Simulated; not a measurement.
`N#C[SiH2]Cl` + `C=C[NH][GeH3]` → `C=C[N]([GeH3])[SiH2]Cl` + `C#N`  (ligand exchange at the Si–C bond)

Program: an electronic-structure code. Geometries: PBE0-D4/def2-TZVP. ΔE: electronic, gas phase. CBS: MP2 limit from def2 TZ/QZ plus the TZ coupled-cluster correction, frozen cores. This one scheme is used for every species. DFT in def2-TZVPP. For Ge outer-core shells are correlated without core-valence functions, which leaves a few kJ/mol of doubt a bond. Scalar relativity is left out up to krypton. Each species was taken in one conformer, which may not be the lowest.

`N#C[SiH2]Cl`:

```xyz
6

N    -0.715    1.367    1.901
C    -0.404    0.735    0.989
Si    0.071   -0.264   -0.487
Cl    1.730   -1.346   -0.020
H     0.370    0.674   -1.585
H    -1.052   -1.167   -0.798
```

`C=C[NH][GeH3]`:

Z-matrix (Å, degrees):
```
Ge
N 1 1.840
H 1 1.534 2 106.4
H 1 1.543 2 112.4 3 120.4
H 1 1.535 2 106.4 3 -119.7
C 2 1.378 1 123.3 3 165.5
H 2 1.009 1 117.7 3 -40.0
C 6 1.334 2 126.9 1 159.0
H 6 1.088 2 113.8 1 -22.9
H 8 1.085 6 122.0 2 -2.2
H 8 1.081 6 120.2 2 176.9
```

`C=C[N]([GeH3])[SiH2]Cl`:

Cartesian coordinates in Å:
```
C 1.366 -0.031 1.742
C 0.984 -0.574 0.587
N 0.028 -0.081 -0.299
Ge -0.860 1.501 0.133
Si -0.468 -1.038 -1.634
Cl -2.056 -2.275 -1.186
H 2.139 -0.507 2.328
H 0.938 0.883 2.139
H 1.459 -1.498 0.261
H -1.590 1.328 1.472
H 0.177 2.629 0.225
H -1.847 1.729 -1.017
H -0.928 -0.152 -2.723
H 0.657 -1.914 -2.029
```

`C#N`:

Cartesian coordinates in Å:
```
C 0.002 -0.025 -0.006
N -0.095 1.086 0.257
H 0.093 -1.061 -0.252
```

CCSD(T)/CBS gives -0.46 eV.

(1) Another level gave -0.34 eV. Which?
A. HF/def2-TZVPP
B. CCSD/def2-TZVPP
C. MP2/def2-TZVPP
D. PBE-D4/def2-TZVPP

Largest T1 diagnostic among the species: 0.014.

Results:

(1) D. PBE-D4 -0.34, MP2/def2-TZVPP -0.47, HF/def2-TZVPP -0.23, CCSD/def2-TZVPP -0.41 eV.

The D4 term adds −0.17 eV with B3LYP and −0.09 eV with PBE0; it sums over pairs of atoms, weighted by their polarisabilities, and B3LYP, whose exchange is more repulsive, gets the larger term. From PBE to PBE0 (25 % exact exchange), in def2-TZVPP and without D4, ΔE moves by −0.03 eV.

B3LYP here is the variant with VWN-RPA as its local correlation; programs differ in this.

CCSD(T)/CBS has its own doubt, a few kJ/mol and more with outer-core shells, so smaller differences from it don't rank the levels.

Wall-clock times of runs on species here (3 to 14 atoms): PBE-D4/def2-TZVPP single point (4 runs), 0.35 to 7 s each on 2 to 4 threads, plus one NVIDIA H100 GPU for one of the runs; PBE0-D4/def2-TZVPP single point (4 runs), 0.3 to 9 s each on 2 to 4 threads, plus one NVIDIA H100 GPU for one of the runs; PBE0-D4/def2-TZVP relaxation (4 runs), 1.3 to 63 s each on 2 to 4 threads, plus one NVIDIA H100 GPU for one of the runs; PBE0-D4/def2-TZVP vibrational analysis (3 runs), 3.6 s to 2.2 min each on 2 to 4 threads. They ran on AMD EPYC 7R13 or Arm Neoverse V1 (where recorded). Some hosts and some GPUs were shared, and the program was a development build.
